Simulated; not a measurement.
The numbers below are computed, except where a source is named.
All-electron atom: the astatine ion At18+ in [Kr] 4d10 4f14 5s2 5p5.

Code: a radial shooting solver on a logarithmic mesh with Libxc functionals. Model: Dirac Kohn-Sham, relativistic LDA (MacDonald-Vosko exchange, VWN5 correlation), spin-unpolarised, spherical densities, finite nucleus; open shells fill j = l - 1/2 first; Fermi nuclear charge, rms radius 5.5391 fm.

Energy parts (eV):
| part | energy |
|---|---|
| total | -618928.22 |
| kinetic | 727035.18 |
| electron-nucleus | -1546539.89 |
| Hartree | 209759.84 |
| exchange-correlation | -9183.35 |

Orbitals (lengths in bohr, moments of r in powers of bohr):
| orbital | occ. | eigenvalue (eV) | <r^2> |
|---|---|---|---|
| 1s1/2 | 2 | -95355.48 | 0.0003285 |
| 2s1/2 | 2 | -17616.53 | 0.004896 |
| 2p1/2 | 2 | -16976.58 | 0.003422 |
| 2p3/2 | 4 | -14414.07 | 0.004595 |
| 3s1/2 | 2 | -4592.745 | 0.03162 |
| 3p1/2 | 2 | -4299.406 | 0.02859 |
| 3p3/2 | 4 | -3720.276 | 0.03482 |
| 3d3/2 | 4 | -3237.978 | 0.02635 |
| 3d5/2 | 6 | -3115.257 | 0.02803 |
| 4s1/2 | 2 | -1370.629 | 0.1491 |
| 4p1/2 | 2 | -1240.977 | 0.1500 |
| 4p3/2 | 4 | -1094.827 | 0.1792 |
| 4d3/2 | 4 | -882.9169 | 0.1820 |
| 4d5/2 | 6 | -855.2870 | 0.1916 |
| 4f5/2 | 6 | -577.1659 | 0.1934 |
| 4f7/2 | 8 | -570.4132 | 0.1983 |
| 5s1/2 | 2 | -540.3894 | 0.6208 |
| 5p1/2 | 2 | -490.1739 | 0.6682 |
| 5p3/2 | 3 | -453.0109 | 0.7720 |

The highest occupied level is 5p3/2 at -453.01 eV. For comparison, the ionisation energy in NIST's Atomic Spectra Database is 481 eV (theoretical). In exact Kohn-Sham theory the highest level is minus the ionisation energy, but local and semilocal functionals leave it too shallow, through self-interaction and a potential that decays too fast; potentials with the right tail come closer. The electron density at the nucleus is 3.447e+06 e/bohr^3.

Beside tabulated values, note that spin-unpolarised runs miss the spin-polarisation part of the exchange energy of open shells.

Cost: the calculation behind this took 0.11 s (wall time) on one thread (processor not recorded).
